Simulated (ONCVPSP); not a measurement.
# What one change does to a pseudopotential (plutonium (Pu), ONCV)

plutonium, optimised norm-conserving Vanderbilt (ONCV), made with ONCVPSP 4.0.1 (PBEsol, scalar-relativistic). Core [Xe] 4f14 5d10, reference 5f5.5 6s2 6p6 6d0.5 7s2. Waves: 6s+7s: rc 2.55 bohr, ncon 5, nbas 8, qcut 4.9 1/bohr, 2 projectors; 6p: rc 1.80 bohr, ncon 4, nbas 8, qcut 4.9 1/bohr, 3 projectors, debl 3.8 Ha; 6d: rc 3.10 bohr, ncon 4, nbas 8, qcut 3.1 1/bohr, 2 projectors, debl 1.5 Ha; 5f: rc 1.85 bohr, ncon 3, nbas 8, qcut 8.3 1/bohr, 3 projectors, debl 3.4 Ha. Local part: polynomial inside 1.55 bohr (lpopt 5, dvloc0 1 Ha). Core correction: none.

Change: p: qcut 6.2.

Cutoffs: the cutoffs (Ha) at which the residual kinetic energy of the hardest occupied pseudo-wave falls to 1 and 0.1 mHa per electron; they do not see the model core or the augmentation charge, which bear on the density cutoff. Errors are all-electron minus pseudo energies relative to the spin-unpolarised reference configuration.

Q: Predict the effect on cutoff, ghosts and configuration errors.

A: The potential gets softer (29 Ha and 58 Ha → 29 Ha and 33 Ha); of the 4 tests that both files solve, the error grows in 0 and shrinks in 1 by more than 15 % and 0.3 meV (median size 12.7 → 13.6 meV); neither file shows a bound ghost.

```csv
quantity,base,changed
"cutoff, loose",29 Ha,29 Ha
"cutoff, tight",58 Ha,33 Ha
loose cutoff by channel,"s 9.3 Ha, p 19 Ha, d 4.6 Ha, f 29 Ha","s 9.3 Ha, p 15 Ha, d 4.6 Ha, f 29 Ha"
bound ghosts,none,none
GHOST(+) flags under 300 eV,"s at 34.6 eV, d at 241.8 eV","s at 34.6 eV, d at 241.8 eV, p at 297.5 eV"
"error for 5f6 6s2 6p6 6d0 7s2, meV [ΔE -0.62 eV]",-14,-15
"error for 5f6 6s2 6p6 6d0 7s1, meV [ΔE 5.73 eV]",-11,-12
"error for 5f6 6s2 6p6 6d0 7s0, meV [ΔE 17.38 eV]",-5.7,-6.3
"error for 5f7 6s2 6p6 6d0 7s0, meV [ΔE 7.75 eV]",+21,+15
s: phases at 2.59 bohr within 0.05 rad from the reference energy up to (Ha; the scan ends near 5),1.2,1.2
p: phases at 1.83 bohr within 0.05 rad from the reference energy up to (Ha; the scan ends near 5),to the end of the scan,to the end of the scan
d: phases at 3.15 bohr within 0.05 rad from the reference energy up to (Ha; the scan ends near 5),4.2,4.2
f: phases at 1.87 bohr within 0.05 rad from the reference energy up to (Ha; the scan ends near 5),to the end of the scan,to the end of the scan
```

The phases are scanned on a grid, which can step over a narrow ghost, so a range of agreement may be shorter than given.

Run times: two timed runs behind this took 8.1 s of wall time each, on one thread (processor not recorded).
